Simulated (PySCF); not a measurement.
Ga(H)(OH)(OMe) (CH5GaO2), SMILES C[O][GaH][OH].

Geometry optimised at PBE-D3(BJ)/def2-SVP. The structure was generated by enumeration; whether it is a known compound was not checked. One conformer was computed; it need not be the lowest.

Two levels are set side by side: TDA-PBE/def2-SVPD (PySCF) and TDA-M06-2X/def2-SVPD (PySCF). Vertical, same geometry. The lowest singlet is HOMO→LUMO+1 99 % with PBE and HOMO−1→LUMO 60 %, HOMO→LUMO+1 24 %, HOMO→LUMO+2 10 % with the other functional; states are paired by order. Differences are taken from unrounded values.

| quantity | TDA-PBE |
|---|---|
| lowest singlet excitation (eV) | 5.05 |
| lowest triplet excitation (TDA) (eV) | 4.61 |
| first bright state (f over 0.05) (eV) | 5.80 |
| its oscillator strength | 0.09 |

Question: These are the TDA-PBE values. What does TDA-M06-2X give? (The exact figures need the calculation; the answer reports its results.)

Answer: 
```tsv
quantity	TDA-M06-2X	TDA-PBE minus TDA-M06-2X
lowest singlet excitation (eV)	6.49	-1.44
lowest triplet excitation (TDA) (eV)	5.80	-1.19
first bright state (f over 0.05) (eV)	7.26	-1.46
its oscillator strength	0.07	0.01
```

Functionals without exact exchange tend to place singlet excitations lower, as here. Differences between two approximate levels are no errors against the true value.

Rough cost on one machine, each run with all the roots and properties that it gave: TDA-M06-2X against TDA-PBE about 8 times.
